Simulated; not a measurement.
A set of 12 reactions (group exchange), with CCSD(T)/CBS values in kJ/mol:

```tsv
reaction	ΔE
`C[B](C)[GeH3]` + `CCCCCCC` → `C[BH][GeH3]` + `CCCCCCCC`	52.9
`B[SiH](B)F` + `C=C` → `B[SiH](F)C=C` + BH₃	-19.5
`N[Si](N)(O)O[SiH3]` + `[CH2]1[NH][GeH2]1` → `[SiH3][CH]1[NH][GeH2]1` + `N[Si](N)(O)O`	99.6
`CO[SiH2]S[SiH](F)F` + SiH₄ → `CO[SiH2][SiH3]` + `F[SiH](F)S`	81.0
`[Cl][Ga]([Cl])[SeH]` + `B[CH2][GeH3]` → `B[CH2][GeH2][SeH]` + `[Cl][GaH][Cl]`	42.4
`O[SiH2]CC[SiH3]` + `FCSS` → `FC([SiH3])SS` + `CC[SiH2]O`	7.6
`BCBCC` + `FC(F)(F)O[SiH3]` → `C[SiH2]OC(F)(F)F` + `BCBC`	-61.7
`C=[C](F)[GaH2]` + `C[SiH3]` → `C[SiH2][GaH2]` + `C=CF`	-11.5
`N[SiH2][TeH]` + `C#C` → `C#C[TeH]` + `N[SiH3]`	94.3
`C=NB(F)Cl` + `CCCF` → `CCB(F)Cl` + `C=NCF`	59.1
`C[N](C)[Al]([OH])[OH]` + `C=COC` → `C[O][Al]([OH])[OH]` + `C=CN(C)C`	-70.0
`BB` + `O1[SiH2]P1` → `B[SiH]1OP1` + BH₃	3.0
```

Calculated with an electronic-structure code (gas phase, PBE0-D4/def2-TZVP geometries, no zero-point term in ΔE). CBS: MP2 limit from def2 TZ/QZ plus the TZ coupled-cluster correction, frozen cores. This one scheme is used for every species. DFT in def2-TZVPP. B3LYP here is the variant with VWN-RPA as its local correlation; programs differ in this. Elements past krypton have def2 core potentials. For Ga, Ge, Se, Te outer-core shells are correlated without core-valence functions, which leaves a few kJ/mol of doubt a bond. Scalar relativity is left out up to krypton. Each species was taken in one conformer, which may not be the lowest.

Give the mean, mean absolute and largest difference (level minus CCSD(T)/CBS, kJ/mol) for: PBE-D4, PBE0-D4, B3LYP-D4, ωB97X-V, ωB97M-V, PBE, PBE0, B3LYP, CCSD/def2-TZVPP, CCSD(T)/def2-TZVPP, MP2/def2-QZVPP, SCS-MP2/def2-QZVPP, HF/CBS(def2), MP2/CBS(def2). (Estimate.)

The program gave:
```tsv
level	mean	mean absolute	largest
PBE-D4	-1.3	5.3	14.3
PBE0-D4	-0.5	3.7	-11.1
B3LYP-D4	0.5	2.3	5.8
ωB97X-V	0.3	2.5	9.6
ωB97M-V	0.7	2.2	6.9
PBE	-1.3	5.8	-18.4
PBE0	-0.6	4.4	-13.3
B3LYP	0.5	4.4	-12.7
CCSD/def2-TZVPP	0.1	2.4	-6.8
CCSD(T)/def2-TZVPP	-0.5	2.0	-7.4
MP2/def2-QZVPP	0.1	3.1	9.8
SCS-MP2/def2-QZVPP	0.4	4.0	-8.8
HF/CBS(def2)	3.0	7.2	25.8
MP2/CBS(def2)	0.3	3.4	10.8
```

The largest T1 diagnostic in the set is 0.021, for `B[SiH]1OP1` (customary mark 0.02).

CCSD(T)/CBS is a level of theory with its own doubt, and the functionals carry their triple-zeta basis error, so these figures describe this set and don't rank the functionals.

Wall times of runs on species here (4 to 26 atoms): PBE-D4/def2-TZVPP single point (47 runs), 0.4 to 15 s each on 2 to 6 threads, plus one NVIDIA H100 GPU for 6 of the runs; wB97X-V/def2-TZVPP single point (47 runs), 0.85 to 43 s each on 2 to 6 threads, plus one NVIDIA H100 GPU for 6 of the runs; MP2/def2-QZVPP single point (41 runs), 3.2 s to 1.7 min each on 2 to 6 threads, plus one NVIDIA H100 GPU for 6 of the runs; PBE0-D4/def2-TZVP vibrational analysis (39 runs), 3.5 s to 7 min each on 2 to 4 threads, plus one NVIDIA H100 GPU for one of the runs. They ran on various AMD EPYC, Arm Neoverse and Intel Xeon processors (where recorded). Some hosts and some GPUs were shared with other jobs. The program was a development build.
